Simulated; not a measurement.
Reactions of BClH6OSi2, SMILES `[SiH3][SiH2]OBCl`.

Computed with an electronic-structure code on PBE0-D4/def2-TZVP structures; ΔE is electronic, products minus reactants. CCSD(T)/CBS is the MP2 limit (def2-TZVPP, def2-QZVPP) plus CCSD(T) − MP2 in def2-TZVPP, frozen cores. This one scheme is used for every species. For Br, Se outer-core shells are correlated without core-valence functions, which leaves a few kJ/mol of doubt a bond. Scalar relativity is left out up to krypton. Each species was taken in one conformer, which may not be the lowest.

Problem. Order these by ΔE at CCSD(T)/CBS, lowest first. (An estimate is asked.)
A. `[SiH3][SiH2]OBCl` + CH₃SH → `CSBCl` + `O[SiH2][SiH3]`
B. `[SiH3][SiH2]OBCl` + `OBS` → `OBS[SiH3]` + `[SiH3]OBCl`
C. `[SiH3][SiH2]OBCl` + NH₃ → `N[SiH2][SiH3]` + `OBCl`
D. `[SiH3][SiH2]OBCl` + `O[SiH2][SeH]` → `O[SiH2][Se][SiH3]` + `[SiH3]OBCl`
E. `[SiH3][SiH2]OBCl` + `OC(F)(F)F` → `FC(F)(F)OBCl` + `O[SiH2][SiH3]`
F. `[SiH3][SiH2]OBCl` + HBr → `ClBBr` + `O[SiH2][SiH3]`
G. `[SiH3][SiH2]OBCl` + `CC(=N)C=O` → `CC(=N)BCl` + `O=CO[SiH2][SiH3]`
H. `[SiH3][SiH2]OBCl` + `OCS` → `SCOBCl` + `O[SiH2][SiH3]`

Solution. D (-75.7 kJ/mol), B (-59.0 kJ/mol), H (-5.0 kJ/mol), E (+25.5 kJ/mol), C (+39.3 kJ/mol), A (+52.4 kJ/mol), F (+62.1 kJ/mol), G (+103.1 kJ/mol).

Largest T1 diagnostic: 0.016, for `O=CO[SiH2][SiH3]`.

Wall-clock times of runs on species here (2 to 11 atoms): PBE0-D4/def2-TZVPP single point (21 runs), 0.35 to 7.5 s each; PBE0-D4/def2-TZVP vibrational analysis (16 runs), 3.5 s to 3.2 min each. They ran on 2 to 4 threads of various AMD EPYC, Arm Neoverse and Intel Xeon processors (where recorded). Some hosts were shared, and the program was a development build.
